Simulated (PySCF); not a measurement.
C₂H₄N₂OSi, SMILES O[Si@H]1C=NC=N1. Heavy atoms are numbered as in [OH:1][Si@H:2]1[CH:3]=[N:4][CH:5]=[N:6]1. Hydrogens are named by the atom that carries them.

Coordinates come from a r2SCAN-D4/def2-SVP optimisation. The structure was generated by enumeration; whether it is a known compound was not checked. The values are those of a single conformer.

These are PySCF with PBE0/def2-TZVP values and carry that method's errors.

Atomic charges (e), one atom of each kind:

```csv
atom,IAO,meta-Löwdin,Mulliken,Löwdin
O1 (OH),-0.78,-0.73,-0.52,(withheld)
Si2 (SiH),1.20,1.04,0.55,0.17
C3 (CH),-0.25,-0.20,-0.18,-0.28
N4,-0.30,-0.26,-0.18,(withheld)
C5 (CH),0.14,0.13,0.06,(withheld)
N6,-0.59,-0.51,-0.31,-0.01
H on O1,0.38,0.36,0.33,(withheld)
H on Si2,-0.13,-0.09,-0.01,-0.02
H on C3,0.17,0.14,0.14,0.13
H on C5,0.16,0.13,0.13,(withheld)
```

Q: Fill in the missing entries. (The exact figures need the calculation; the answer reports its results.)

A: 
- O1 (OH), Löwdin: -0.11
- N4, Löwdin: 0.08
- C5 (CH), Löwdin: -0.28
- H on O1, Löwdin: 0.19
- H on C5, Löwdin: 0.13

Computed Mayer and Wiberg (Löwdin basis) orders of the bonds:
```csv
bond,Mayer,Wiberg
O1–Si2,1.23,1.69
Si2–C3,0.89,1.00
C3–N4,1.88,2.26
N4–C5,1.03,1.34
Si2–N6,1.04,1.20
C5–N6,1.92,2.33
```
